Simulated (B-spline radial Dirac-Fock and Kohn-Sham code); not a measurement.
## Form factor and incoherent scattering function of Rb²⁰⁺

System: rubidium as Rb²⁰⁺ in the configuration [Ne] 3s2 3p5.

Input file task.json (cfg lists n, l and occupation; rrms is the nuclear radius in fm):

```json
{"items": [{
  "Z": 37,
  "q": 20,
  "cfg": [[1, 0, 2], [2, 0, 2], [2, 1, 6], [3, 0, 2], [3, 1, 5]],
  "A": 85,
  "rrms": 4.2036,
  "do": ["scatter"],
  "s": [0.0, 0.05, 0.06, 0.08, 0.09, 0.12, 0.14, 0.17, 0.21, 0.26, 0.31, 0.38, 0.47, 0.57, 0.7, 0.85, 1.04, 1.27, 1.55, 1.89, 2.31, 2.82, 3.44],
  "pz": [0, 0.1, 0.2, 0.3, 0.4, 0.5, 0.6, 0.8, 1.0, 1.2, 1.4, 1.6, 1.8, 2.0, 2.5, 3.0, 4.0, 5.0, 7.0, 10.0, 15.0, 20.0, 30.0, 40.0, 60.0, 100.0],
  "hv_scatter": [2000, 5000, 8047.8, 20000, 30000, 50000, 500000, 1000000]
}]}
```

Run with: `python xray_run.py task.json out`

These are calculated numbers from an atomic code on a B-spline grid; the model is relativistic Hartree-Fock (Dirac-Fock) wave functions, averaged over the configuration. f₀ is the Fourier transform of the spherical electron density, S the Waller-Hartree incoherent function, and s = sin θ/λ. The electron scattering factor follows from the Mott-Bethe formula f_e = 0.023934 Å⁻¹·(Z − f₀)/s².

```csv
s (Å⁻¹),f₀,S,f_e (Å)
0,17.000,0.000,–
0.05,16.966,0.039,191.797
0.06,16.951,0.056,133.291
0.08,16.913,0.099,75.118
0.09,16.891,0.125,59.420
0.12,16.806,0.221,33.564
0.14,16.737,0.299,24.743
0.17,16.615,0.436,16.882
0.21,16.418,0.655,11.170
0.26,16.122,0.980,7.392
0.31,15.775,1.353,5.286
0.38,15.217,1.939,3.611
0.47,14.402,2.761,2.448
0.57,13.418,3.705,1.737
0.7,12.104,4.896,1.216
0.85,10.662,6.135,0.872
1.04,9.099,7.451,0.617
1.27,7.685,8.708,0.435
1.55,6.548,9.889,0.303
1.89,5.636,11.020,0.210
2.31,4.719,12.155,0.145
2.82,3.683,13.249,0.100
3.44,2.658,14.199,0.069
```

f₀ starts at the number of electrons, 17, and has fallen to half at s ≈ 1.14 Å⁻¹. The sum of ⟨r²⟩ over the electrons is 1.844 bohr². For an ion f_e diverges as s goes to zero, because of the net charge.
